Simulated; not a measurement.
Results of a calculation; reference values are marked as such.
All-electron atom: U1.2+ in [Hg] 5f3 6p(1/2: 2, 3/2: 3.8) 7s2 (fractional occupations, a model configuration). Code: a radial shooting solver on a logarithmic mesh with Libxc functionals. Model: Dirac Kohn-Sham, PBE, spin-unpolarised, spherical densities, finite nucleus; open shells fill j = l - 1/2 first; Fermi nuclear charge, rms radius 5.8571 fm.

Radial electron density D(r) = 4 pi r^2 rho(r):

r (bohr)  D(r) (e/bohr)
0.002274          61.65
0.003107          84.05
0.004245          108.4
0.005846          130.3
0.007986          142.0
0.011             139.4
0.01502           128.3
0.02069           127.4
0.02827           150.3
0.03893           176.7
0.05318           166.4
0.07324           143.6
0.1001            164.0
0.1378            161.7
0.1882            111.0
0.2572            118.8
0.3541            107.3
0.4838            53.57
0.6663            38.65
0.9102            26.13
1.254             13.72
1.712             7.781
2.358             3.073
3.222             1.238
4.437            0.4861
6.061           0.08753
8.347          0.004165

D(r) has 4 maxima, at r = 0.00886, 0.0422, 0.117, 0.292 bohr, and minima at 0.0181, 0.0744, 0.209 bohr, inside which lie 2.07, 10.92, 30.18 electrons.

The run behind this took 0.24 s (wall time) on one thread (processor not recorded).
